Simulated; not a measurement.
Program: an electronic-structure code. Geometries: PBE0-D4/def2-TZVP. ΔE: electronic, gas phase. CBS: MP2 limit from def2 TZ/QZ plus the TZ coupled-cluster correction, frozen cores. This one scheme is used for every species. Functionals use def2-TZVPP. Elements past krypton have def2 core potentials. For Cd outer-core shells are correlated without core-valence functions, which leaves a few kJ/mol of doubt a bond. Each species was taken in one conformer, which may not be the lowest.

`[NH2][Cd][NH2]` + CH₃OH → `C[O][Cd][NH2]` + NH₃  (ligand exchange at a Cd–N bond)

Problem. Is it downhill or uphill in electronic energy at CCSD(T)/CBS, and by how much? (An estimate is asked.)

Solution. The calculation gave: Downhill: ΔE = -0.09 eV.

Problem. What do these levels give: PBE-D4, B97M-V, BHLYP-D4, PBE, PBE0, HF/def2-SVP? (Estimate.)

Solution. The program gave: PBE-D4 -0.12, B97M-V -0.19, BHLYP-D4 -0.13, PBE -0.10, PBE0 -0.08, HF/def2-SVP -0.20 eV.

Largest T1 diagnostic among the species: 0.016.

At CCSD(T), def2-SVP lies −0.07 eV from the extrapolated value and def2-TZVPP −0.00 eV. In def2-TZVPP, CCSD(T) changes the Hartree–Fock value by +0.05 eV (the triples alone add −0.00 eV) and MP2 changes it by +0.09 eV.

Wall times of runs on species here (4 to 9 atoms): PBE0-D4/def2-TZVPP single point (4 runs), 0.46 to 2 s each; PBE0-D4/def2-TZVP vibrational analysis (4 runs), 7.5 to 81 s each. They ran on 2 to 4 threads of AMD EPYC 7R13 or Arm Neoverse V1 (where recorded). Some hosts were shared with other jobs. The program was a development build.
